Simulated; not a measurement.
VO(H2O)(acac)2 (C10H16O6V). The state is a doublet with charge 0. Geometry PBE-D4/def2-SVP; atoms count from 1.

```csv
atom,x (Å),y (Å),z (Å)
C1,-1.209,2.558,0.846
C2,-2.175,3.226,1.797
C3,-0.191,3.318,0.227
C4,0.765,2.775,-0.660
C5,1.829,3.666,-1.256
C6,1.020,-2.481,-1.081
C7,2.099,-3.169,-1.882
C8,0.001,-3.244,-0.466
C9,-0.953,-2.698,0.423
C10,-1.902,-3.608,1.165
O11,-1.332,-0.107,-1.764
O12,1.096,0.114,1.451
O13,-1.400,1.304,0.669
O14,0.819,1.547,-1.021
O15,1.126,-1.204,-0.998
O16,-1.078,-1.446,0.680
V17,-0.394,0.055,-0.510
H18,1.763,-0.425,0.979
H19,0.545,-0.557,1.905
H20,-1.965,4.302,1.940
H21,-3.209,3.100,1.413
H22,-2.137,2.707,2.777
H23,-0.127,4.387,0.466
H24,1.766,4.711,-0.902
H25,1.742,3.646,-2.363
H26,2.830,3.251,-1.012
H27,2.045,-4.272,-1.826
H28,2.010,-2.853,-2.943
H29,3.094,-2.824,-1.536
H30,0.015,-4.333,-0.604
H31,-1.684,-4.681,1.011
H32,-2.937,-3.395,0.826
H33,-1.872,-3.370,2.248
```

Single mean-field runs in def2-TZVP are fitted with def2-universal-jkfit.

Question: Estimate the Mulliken populations of the heavy atoms from the PBE0/def2-TZVP orbitals of the program.

Answer: 
| atom | charge (e) | spin (α − β) | d electrons |
| --- | --- | --- | --- |
| C1 | 0.45 | 0.00 | – |
| C2 | -0.39 | 0.00 | – |
| C3 | -0.50 | 0.00 | – |
| C4 | 0.45 | 0.00 | – |
| C5 | -0.39 | 0.00 | – |
| C6 | 0.37 | 0.00 | – |
| C7 | -0.38 | 0.00 | – |
| C8 | -0.39 | 0.00 | – |
| C9 | 0.37 | 0.00 | – |
| C10 | -0.38 | 0.00 | – |
| O11 | -0.49 | -0.18 | – |
| O12 | -0.57 | 0.00 | – |
| O13 | -0.41 | -0.01 | – |
| O14 | -0.41 | -0.01 | – |
| O15 | -0.45 | -0.01 | – |
| O16 | -0.45 | -0.01 | – |
| V17 | 0.94 | 1.21 | 3.28 |
Mulliken values depend strongly on the basis.

Question: Where does the spin sit?

Answer: Summed by element: C 0.00, O -0.22, V 1.21, H 0.00, of 1 unpaired in all. Largest on single atoms: V17 1.21, O11 -0.18, O14 -0.01.

Question: And the Mayer bond orders between heavy atoms (over 0.3)?

Answer: O11–V17 2.21 (1.57 Å); O13–V17 0.57 (1.99 Å); O14–V17 0.57 (1.99 Å); O15–V17 0.49 (2.03 Å); O16–V17 0.49 (2.03 Å); C1–C2 0.98 (1.51 Å); C1–C3 1.38 (1.41 Å); C1–O13 1.37 (1.28 Å); C3–C4 1.38 (1.41 Å); C4–C5 0.98 (1.51 Å); C4–O14 1.37 (1.28 Å); C6–C7 0.99 (1.51 Å); C6–C8 1.38 (1.41 Å); C6–O15 1.39 (1.28 Å); C8–C9 1.38 (1.41 Å); C9–C10 0.99 (1.51 Å); C9–O16 1.39 (1.28 Å).
